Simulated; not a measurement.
Values are calculated unless marked as measured or tabulated.
Minus the highest occupied eigenvalue as an estimate of the ionisation energy, Dy20+ to Dy39+. The LB94 potential has the -1/r tail that LDA and GGA lack but no energy functional. Code: a radial shooting solver on a logarithmic mesh with Libxc functionals. Model: non-relativistic Kohn-Sham, LB94 model potential, spin-polarised, spherical densities, point nucleus; open shells are filled with parallel spins first (spin-orbit coupling, left out, can overturn this in heavy ions); relativity is left out, which matters for an element this heavy.

species      configuration     HOMO  -e(HOMO) (eV)  <r> (bohr)  IE, NIST (eV)       kind
Dy20+            [Kr] 4d10       4d         667.93       0.553            664     theory
Dy21+             [Kr] 4d9  4d down         707.75       0.547            702     theory
Dy22+             [Kr] 4d8  4d down         748.19       0.541            743     theory
Dy23+             [Kr] 4d7  4d down         789.27       0.535            786     theory
Dy24+             [Kr] 4d6  4d down         830.97       0.529            827     theory
Dy25+             [Kr] 4d5    4d up         879.43       0.525            872     theory
Dy26+             [Kr] 4d4    4d up         922.56       0.519            924     theory
Dy27+             [Kr] 4d3    4d up         966.29       0.514            969     theory
Dy28+             [Kr] 4d2    4d up         1010.6       0.509           1014     theory
Dy29+             [Kr] 4d1    4d up         1055.6       0.504           1059     theory
Dy30+                 [Kr]       4p         1223.7       0.506           1232     theory
Dy31+    [Ar] 3d10 4s2 4p5  4p down         1269.2       0.502           1275     theory
Dy32+    [Ar] 3d10 4s2 4p4  4p down         1315.1       0.498           1325     theory
Dy33+    [Ar] 3d10 4s2 4p3    4p up         1365.8       0.496           1371     theory
Dy34+    [Ar] 3d10 4s2 4p2    4p up         1412.6       0.492           1468     theory
Dy35+    [Ar] 3d10 4s2 4p1    4p up         1459.9       0.488           1520     theory
Dy36+        [Ar] 3d10 4s2       4s         1576.8       0.486           1638     theory
Dy37+        [Ar] 3d10 4s1    4s up         1626.0       0.483         1691.7  semi-emp.
Dy38+            [Ar] 3d10       3d         2881.0       0.207           2882     theory
Dy39+             [Ar] 3d9  3d down         2988.3       0.205           2987     theory

Reference values: NIST Atomic Spectra Database (exp. = measured, semi-emp. = semi-empirical, theory = theoretical value adopted there). Relativity is left out here, which matters for elements this heavy. Open shells are spherical and high-spin; term and fine-structure splittings are not resolved. For the highly charged ions the gap to NIST does not measure LB94 alone. Relativity, which these runs lack, binds the s electron of Dy37+ more strongly by about 35 eV (Dirac minus Schroedinger energy of a one-electron ion with the same level; inner penetration adds to it), while NIST minus -e(HOMO) is 65.700 eV. Steps in the NIST column where removal passes from j = l + 1/2 to j = l - 1/2 have no counterpart in these runs.

Time and hardware: 20 timed runs behind this needed 0.07 to 0.12 s of wall time each (median 0.11 s), on one thread (processor not recorded).
